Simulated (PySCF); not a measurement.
# Simulated characterisation data

[PySCF: GFN2-xTB geometry; J couplings at B3LYP/pcJ-1; shielding tensors at PBE0/pcSseg-1 (GIAO); fast rotation and ring inversion assumed for equivalent nuclei; gas phase; one computed conformer; non-relativistic Hamiltonian]

δ = σ(ref) − σ, references computed at the same level: TMS for ¹H, ¹³C. Multiplet labels drop J under 1 Hz and among equivalent protons, and merge close values. Unscaled 3J(H,H) run several per cent high. Where no couplings were computed, multiplicities follow the n + 1 count of equivalent neighbours, and m marks all less simple cases (inequivalent or close neighbours, rings, F or P nearby). Shifts are as computed. Against solution values, carbons near 30 ppm lie about +3 ppm off and those near 130 ppm about +5 ppm. Of 1211 compounds with measured shifts, 218 miss one by over three times the rms of a fit or turn the order of signals round; such compounds aren't used in these exercises.

Compound 1 (C$_{3}$HNO). ¹H NMR (600 MHz, computed): δ 3.51 (s, 1H). ¹³C{¹H} NMR (computed): δ 200.0 (C), 109.7 (C), 6.7 (CH). Structure: `N#CC=C=O`.

Compound 2 (C$_{5}$H$_{12}$O$_{2}$). ¹H NMR (600 MHz, computed): δ 4.83 (s, 2H), 3.86 (q, 4H), 1.12 (t, 6H). ¹³C{¹H} NMR (computed): δ 88.6, 61.1, 13.9. Structure: SMILES O(CC)COCC.

Wall-clock times: B3LYP/pcJ-1 indirect spin-spin coupling (6 atoms), 9.2 s; PBE0/pcSseg-1 NMR shielding (2 runs, 6 to 19 atoms), 4.4 to 19 s each. They ran on one thread (processor not recorded). Each time covers all that its run computed.
